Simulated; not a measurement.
All-electron atom: Sn4+ in [Kr] 4d10.

All-electron calculation, scalar-relativistic Kohn-Sham, B86b exchange with PBE correlation, spin-unpolarised, spherical densities, point nucleus. Program: a radial shooting solver on a logarithmic mesh with Libxc functionals.

Energy parts (eV):
total: -168016.516
kinetic: 175429.428
electron-nucleus: -404315.568
Hartree: 65342.787
exchange-correlation: -4473.162

Orbitals (lengths in bohr, moments of r in powers of bohr; r(90%) holds 90 % of the orbital's charge):
orbital  occ.  eigenvalue (eV)  r(90%)     <r^2>
1s          2        -29061.02  0.0522  0.001143
2s          2        -4423.345   0.194   0.01857
2p          6        -3975.118   0.178   0.01466
3s          2        -888.0623   0.499    0.1316
3p          6        -741.5842   0.507    0.1323
3d         10        -516.1272   0.496    0.1174
4s          2        -176.3824    1.18    0.7563
4p          6        -132.0832    1.30    0.8904
4d         10         -67.7162    1.64     1.342

The highest occupied level is 4d at -67.716 eV. The density falls to 0.001 e/bohr^3 at r = 2.77 bohr.

Run time: the run behind this took 0.12 s (wall time) on one thread (processor not recorded).
